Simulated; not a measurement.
Coupled-cluster diagnostics for the cluster GeC5.

Geometry of the singlet (PBE-D4/def2-SVP):

```xyz
6

Ge    1.0045    1.6922   -0.3433
C     1.0843   -0.2706    0.3014
C    -0.2418   -0.0709   -0.0247
C    -1.4656   -0.5804   -0.1040
C    -2.6909   -1.0031   -0.2113
C     2.3095    0.2328    0.3818
```

Correlated methods freeze 14 core orbitals; core or outer-core shells of Ge are correlated, in sets that lack core-valence functions. Another isomer (singlet) lies 0.20 eV lower at PBE0-D4/def2-TZVP; other spin states weren't run for this one.

Problem. Estimate the CCSD(T) correlation energy, the shares of MP2 and (T), T1 and the reference's ⟨S²⟩ for: charge 0, singlet, own geometry in def2-TZVPP; and the rough time on 4 threads of Arm Neoverse V2 on a shared host.

Solution. 
| state | basis | correlation (eV) | MP2 share (%) | (T) share (%) | T1 | ⟨S²⟩ (pure) | wall time | remarks |
| --- | --- | --- | --- | --- | --- | --- | --- | --- |
| charge 0, singlet, own geometry | def2-TZVPP | -27.328 | 93.4 | 6.5 | 0.019 | 0.00 (0.00) | 82 s | restricted SCF unstable |
Customary marks for T1 are 0.02 (closed shells), 0.045 (open shells) and about 0.05 (3d metals). T1 stays under 0.02 throughout.
